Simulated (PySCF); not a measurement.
Dipole response of Rn (radon, neutral)

[Rn], closed-shell 1S. All numbers are calculated (PySCF 2.14, scalar relativity by spin-free X2C-1e, in aug-cc-pwCVTZ-DK3 with one added diffuse shell each of s, d, f type (12s10p9d6f1g, 138 functions)). Coupled (time-dependent) response in atomic units; α is the mean over directions.

```csv
method,mean α (bohr³),C₆ (like pair),S(−4)
r2SCANh,34.19,433.4,188.0
```

S(−4) is the Cauchy moment in α(ω) = α(0) + S(−4) ω² + …

Reference α: 35 ± 2 bohr³ (recommended; Schwerdtfeger and Nagle, table of static dipole polarizabilities (2023 update)). Published C₆: 408.0 (Gould and Bucko (2016)).

α(iu) at r2SCANh:

| u (hartree) | α(iu) (bohr³) |
| --- | --- |
| 0 | 34.19 |
| 0.0500 | 33.73 |
| 0.100 | 32.44 |
| 0.200 | 28.36 |
| 0.300 | 23.80 |
| 0.500 | 16.41 |
| 0.750 | 10.80 |
| 1.00 | 7.630 |
| 1.50 | 4.499 |
| 2.00 | 3.052 |
| 3.00 | 1.734 |
| 5.00 | 0.8017 |

A single London oscillator, α(iu) = α/(1 + u²/ω²), gives C₆ = (3/4) ω α². Matching the computed C₆ needs ω = 4 × 433.4 / (3 × 34.19²) = 0.494 hartree.

Spin-orbit coupling, which splits the p, d and f shells strongly at this Z, is absent.
